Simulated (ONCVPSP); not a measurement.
**Scattering properties, ONCV potential for Ag (Z = 47)**

```json
{
 "Element": "silver (Ag)",
 "Generator": "ONCVPSP 4.0.1",
 "Type": "optimised norm-conserving Vanderbilt (ONCV)",
 "Functional": "PBE",
 "Relativity": "scalar-relativistic",
 "Frozen core": "[Kr]",
 "Valence charge": "11",
 "Reference configuration": "4d10 5s0.5 5p0.5",
 "Partial waves": "5s: rc 2.35 bohr, ncon 4, nbas 7, qcut 2.5 1/bohr, 1 projector; 5p: rc 3.35 bohr, ncon 3, nbas 6, qcut 2.4 1/bohr, 2 projectors, debl 2.7 Ha; 4d: rc 1.60 bohr, ncon 3, nbas 7, qcut 8.3 1/bohr, 2 projectors, debl 3.9 Ha; f scattering state at 0.06 Ha: rc 3.45 bohr, ncon 3, nbas 6, qcut 3.2 1/bohr, 2 projectors, debl 1.3 Ha",
 "Local potential": "polynomial inside 1.00 bohr (lpopt 5, dvloc0 1 Ha)",
 "Core correction": "Teter function, fcfact 5.75, rcfact 1.75"
}
```

The phase is arctan(r·R′/R) of the radial function R(r), unwrapped; energies in Ha, scanned from -2 to 5 Ha. A pole is an energy at which the radial function vanishes at the test radius. The pseudo phase is shifted by a multiple of π to meet the all-electron one at the reference energy, and phase errors are pseudo minus all-electron; the curves can meet again beyond the range given. Levels narrower than the energy grid can be missing from the lists of poles. Where the grid stepped over a known ghost or core level, its pole and its step of π were put in at the level’s energy.

```tsv
channel	radius (bohr)	reference energy (Ha)	poles, all-electron	poles, pseudo	unbroken range about the reference energy with phases within 0.05 rad	phase error 1 Ha above the reference energy (rad)
s	2.39	-0.19	1.29	0.72, 1.97	below 0.5	-0.209
p	3.40	-0.05	0.54, 2.90	-0.68, 0.52, 2.90, 4.78	-0.7 to 1.1	-0.027
d	1.62	-0.31	0.71	0.71	the whole range	+0.000
f	3.51	0.06	1.16, 2.49, 4.68	-0.55, 1.17, 3.10	-0.5 to 1.6	+0.004
```

Note: ghosts flagged at negative energy: s at -259.8 eV, p at -18.4 eV, f at -14.9 eV; no localised positive-energy state flagged. A true bound ghost makes a file unfit for plane-wave use.

Phases in the p channel:

```
E (Ha)  all-electron  pseudo
 -1.98         1.391   4.531
 -1.80         1.379   4.520
 -1.62         1.365   4.506
 -1.44         1.348   4.489
 -1.26         1.326   4.467
 -1.08         1.297   4.438
 -0.90         1.257   4.397
 -0.72         1.194   4.333
 -0.54         1.086   1.084
 -0.36         0.847   0.844
 -0.18         0.147   0.145
  0.00        -0.899  -0.899
  0.18        -1.306  -1.308
  0.36        -1.473  -1.477
  0.54        -1.572  -1.579
  0.72        -1.652  -1.664
  0.90        -1.738  -1.760
  1.08        -1.866  -1.915
  1.26        -2.151  -2.303
  1.44        -3.116  -3.478
  1.62        -4.112  -4.209
  1.80        -4.400  -4.429
  1.98        -4.518  -4.529
  2.16        -4.583  -4.588
  2.34        -4.627  -4.628
  2.52        -4.659  -4.659
  2.70        -4.686  -4.686
  2.88        -4.709  -4.710
  3.06        -4.732  -4.736
  3.24        -4.755  -4.765
  3.42        -4.780  -4.808
  3.60        -4.812  -4.891
  3.78        -4.854  -5.240
  3.96        -4.922  -7.381
  4.14        -5.059  -7.696
  4.32        -5.478  -7.775
  4.50        -6.838  -7.815
  4.68        -7.444  -7.842
  4.86        -7.614  -7.864
```

Time and hardware: the ONCVPSP run behind this took 7.1 s (wall time) on one thread (processor not recorded).
